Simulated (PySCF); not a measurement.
C₄H₅Si, charge +1, singlet, geometry from GFN2-xTB (a state made from the parent by changing its charge), with bond 6-2 at 2.0 times its length. Base run: TPSS/STO-3G run with PySCF.

Geometry (Å):
```xyz
10

C      0.2172    -0.9145    -0.5960
C     -0.9223    -1.4068    -0.2921
C     -1.3510     0.0465    -0.2754
C     -0.5987     1.0346     0.2588
Si     1.2166     0.4568     0.3711
H     -2.2127    -3.1089    -0.3375
H     -2.3062     0.2048    -0.7641
H     -0.9635     2.0526     0.2358
H      2.0657     1.2245    -0.5212
H      1.6683    -0.1779     1.5968
```
Charge +1, spin multiplicity 1.
All else is at PySCF's defaults.
Base energy -439.20067 Eh.

The base run was repeated with changes; each row names its change, and settings that it needs were set with it.

```
change                                                                            ΔE vs base (µEh)  SCF cycles        outcome
--------------------------------------------------------------------------------  ----------------  ----------  -------------
base                                                                                           0.0          13      converged
level_shift = 0.5 (with mf.max_cycle = 100)                                                    0.0          57      converged
init_guess = huckel                                                                            0.0          15      converged
conv_tol = 1e-12                                                                               0.0          17      converged
conv_tol = 1e-11                                                                               0.0          15      converged
conv_tol = 1e-6                                                                                0.0          12      converged
conv_tol_grad = 1e-7                                                                           0.0          17      converged
diis_space = 12                                                                                0.0          13      converged
conv_tol = 1e-4                                                                                1.3          11      converged
init_guess = sap                                                                               0.0          21      converged
diis = off; damp = 0.6 (with mf.diis_start_cycle = 200; with mf.max_cycle = 150)                 -         150  not converged
diis_space = 20                                                                                0.0          13      converged
conv_tol_grad = 1e-3                                                                           0.0          13      converged
```
